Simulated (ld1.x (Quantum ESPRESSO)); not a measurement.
## Transferability test, TM potential for astatine (At)

ld1.x (Quantum ESPRESSO) 7.5 input, shortened:

```
&input
   title='At', zed=85., rel=1, dft='PBE', iswitch=3,
   config='[Xe] 4f14 5d10 6s2 6p5 6d-2'
 /
 &inputp
   pseudotype=2, tm=.true., lloc=0,
   nlcc=.true.
 /
3
6P  2  1   5.00   0.00  2.05  2.05  0.0
6D  3  2  -2.00   0.20  1.95  1.95  0.0
6S  1  0   2.00   0.00  1.40  1.40  0.0
 &test
   configts(1)='6s2 6p5'
 /
```

Energies are relative to the spin-unpolarised reference configuration 6s2 6p5; without spin polarisation the order of configurations can differ from experiment.

```
valence configuration  charge  ΔE all-electron (eV)  error AE − PS (meV)
              6s2 6p4      +1                10.484                 -8.2
              6s2 6p2      +3                56.813                 -114
              6s2 6p1      +4                93.928                 -276
            6s2 6p5.3    -0.3                -1.676                 +0.7
            6s2 6p4.5    +0.5                 4.267                 -2.6
              6s1 6p5      +1                24.023                  -54
```

(1) What are ΔE and the potential's error for 6s2 6p3?

Note: ghost state, extra bound levels that the all-electron valence spectrum of the same l lacks: d at -72.9 eV. A true bound ghost makes a file unfit for plane-wave use.

Results:

(1) ΔE = 29.187 eV all-electron; the error (AE − PS) is -37 meV.

Time and hardware: the run behind this took 1.3 s of wall time on one thread (processor not recorded).
